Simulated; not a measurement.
A set of 12 reactions (ligand exchange), with CCSD(T)/CBS values in kJ/mol:

```json
{"reaction": "`O[Si@@H](Cl)N[Si@@H](O)Cl` + `O[SiH](O)O` → `O[SiH](O)O[SiH](O)Cl` + `N[SiH](O)Cl`", "ΔE": "-56.1"}
{"reaction": "`[CH3][Ti]([OH])([OH])[Cl]` + H–F → `[OH][Ti]([OH])([F])[Cl]` + CH₄", "ΔE": "-183.2"}
{"reaction": "`COB([SiH3])Cl` + `COB(C)O` → `COB(C)O[SiH3]` + `COBCl`", "ΔE": "-103.1"}
{"reaction": "`N=C(O)[O][InH2]` + `CC(C)(C)N` → `CC(C)(C)[NH][InH2]` + `N=C(O)O`", "ΔE": "35.1"}
{"reaction": "`C[Si](O)(F)[SiH3]` + `[OH][GaH][Br]` → `[SiH3][O][GaH][Br]` + `C[SiH](O)F`", "ΔE": "-109.9"}
{"reaction": "`[CH3][GeH]([SiH3])[Cl]` + `NBF` → `FBN[SiH3]` + `[CH3][GeH2][Cl]`", "ΔE": "-24.7"}
{"reaction": "`[SiH3]/C=C/C[SiH3]` + `BN[SiH2]Cl` → `BN([SiH3])[SiH2]Cl` + `C=CC[SiH3]`", "ΔE": "-37.5"}
{"reaction": "`C[CH2][AlH][O][SiH3]` + `[SiH3]C#CS` → `[SiH3]C#CS[SiH3]` + `C[CH2][AlH][OH]`", "ΔE": "48.8"}
{"reaction": "`[OH][Al]([SiH3])[SnH3]` + `C#CN` → `C#C[NH][SnH3]` + `[OH][AlH][SiH3]`", "ΔE": "42.4"}
{"reaction": "`[F][GeH2][SiH3]` + CH₃NH₂ → `C[NH][GeH2][SiH3]` + H–F", "ΔE": "48.3"}
{"reaction": "`BN(C)CF` + `O[SiH2]S[SiH3]` → `BO[SiH2]S[SiH3]` + `CNCF`", "ΔE": "10.4"}
{"reaction": "`C[SiH](F)F` + `C=C[SiH2]S` → `C=C[SiH2]S[SiH](F)F` + CH₄", "ΔE": "-64.7"}
```

Gas-phase electronic energies from the program, PBE0-D4/def2-TZVP geometries. CCSD(T)/CBS adds triple-zeta CCSD(T) − MP2 to the extrapolated MP2 energy (def2 sets, frozen cores). This one scheme is used for every species. DFT in def2-TZVPP. B3LYP here is the variant with VWN-RPA as its local correlation; programs differ in this. def2 core potentials past Kr. For Br, Ga, Ge, In, Sn, Ti outer-core shells are correlated without core-valence functions, which leaves a few kJ/mol of doubt a bond. Scalar relativity is left out up to krypton. One conformer a species, not always the lowest.

Problem. Give the mean, mean absolute and largest difference (level minus CCSD(T)/CBS, kJ/mol) for: PBE-D4, r2SCAN-D4, PBE0-D4, B3LYP-D4, ωB97X-V, B2PLYP, PBE, PBE0, HF/def2-TZVPP, MP2/def2-TZVPP, CCSD(T)/def2-TZVPP, SCS-MP2/def2-QZVPP, HF/CBS(def2), MP2/CBS(def2). (Estimate.)

Solution. The program gave:
```
             level  mean  mean absolute  largest
            PBE-D4   5.3           12.7     30.5
         r2SCAN-D4   0.7            6.9    -29.0
           PBE0-D4   3.9            8.3     19.2
          B3LYP-D4  -0.4            5.2    -21.2
           ωB97X-V   0.2            5.2    -22.3
            B2PLYP  -0.7            6.2    -24.6
               PBE   6.9           13.6     30.0
              PBE0   5.3            9.6     18.8
     HF/def2-TZVPP  -3.9           18.9     31.5
    MP2/def2-TZVPP  -3.6            4.5     -9.5
CCSD(T)/def2-TZVPP  -0.6            2.2    -10.1
SCS-MP2/def2-QZVPP  -3.4            5.2    -13.6
      HF/CBS(def2)  -4.5           20.7     34.3
     MP2/CBS(def2)  -3.1            4.0     -8.0
```

The largest T1 diagnostic in the set is 0.024, for `[OH][Ti]([OH])([F])[Cl]` (customary mark 0.02).

CCSD(T)/CBS is a level of theory with its own doubt, and the functionals carry their triple-zeta basis error, so these figures describe this set and don't rank the functionals.

Wall times of runs on species here (2 to 18 atoms): PBE-D4/def2-TZVPP single point (46 runs), 0.2 to 15 s each on 2 to 4 threads, plus one NVIDIA H100 GPU for 5 of the runs; B3LYP-D4/def2-TZVPP single point (46 runs), 0.25 to 20 s each on 2 to 4 threads, plus one NVIDIA H100 GPU for 5 of the runs; wB97X-V/def2-TZVPP single point (46 runs), 0.4 to 18 s each on 2 to 4 threads, plus one NVIDIA H100 GPU for 5 of the runs; MP2/def2-QZVPP single point (42 runs), 2.8 to 46 s each on 2 to 4 threads, plus one NVIDIA H100 GPU for 6 of the runs; CCSD(T)/def2-TZVPP single point (46 runs), 0.25 s to 20 min each on 2 to 4 threads, plus one NVIDIA H100 GPU for 8 of the runs; PBE0-D4/def2-TZVP vibrational analysis (33 runs), 1.2 s to 5.1 min each on 2 to 4 threads, plus one NVIDIA H100 GPU for one of the runs. They ran on various AMD EPYC, Arm Neoverse and Intel Xeon processors (where recorded). Some hosts and some GPUs were shared, so the times are rough. The program was a development build.
